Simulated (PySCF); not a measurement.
A search over the determinants of TeAt

Unrestricted PBE0; Te cc-pVDZ-PP with ECP28, At cc-pVDZ-PP with ECP60; scalar-relativistic core potentials (PySCF 2.14). Outer shells of the fragments: Te 4d10 5s2 5p4; At 5d10 6s2 6p5.

Followed along the bond (rough minima from three points):

```csv
2Ms+1,unpaired,⟨S²⟩ at the start,R at minimum (Å),Te (eV)
2,π ↑,0.75,2.77,0.00
4,"σ ↑, π ↑↑",3.75,none in the scan,≤ 0.93
```

Solutions found at the starting distance of 2.745 Å, counted from the lowest of them; the search is not exhaustive and high or unbound solutions are not listed, so other states can lie among these:

```tsv
2Ms+1	unpaired	term	E (eV)	⟨S²⟩	⟨Lz²⟩	μ (D)
2	π ↑	²Π	0.00	0.75	1.00	0.15
4	σ ↑, π ↑↑	⁴Σ⁻	1.29	3.75	0.00	-1.02
2	σ ↓, π ↑↑	mixed	1.71	1.76	0.00	-0.87
2	σ ↑, π ↑↓	mixed	1.75	1.76	2.01	-0.70
2	σ ↑	mixed	2.49	0.85	2.00	-0.01
4	σ ↑, π ↑↑	mixed	3.40	3.75	2.01	2.83
```

A term symbol is given only where ⟨S²⟩ and ⟨Lz²⟩ are close to those of a pure state; real π, δ and φ orbitals otherwise mix terms. A positive dipole means Te(−)At(+).

Spin–orbit coupling is left out, which matters for elements this heavy, above all for dissociation energies. Counting both spins, an empty level lies below a filled one in some of these solutions, because spin and occupation are held.

Time and hardware: the PySCF run behind this (2 atoms in its input) took 3.7 s of wall time on one thread of Intel Xeon 6975P-C (Granite Rapids). The host was shared, so the time is rough.
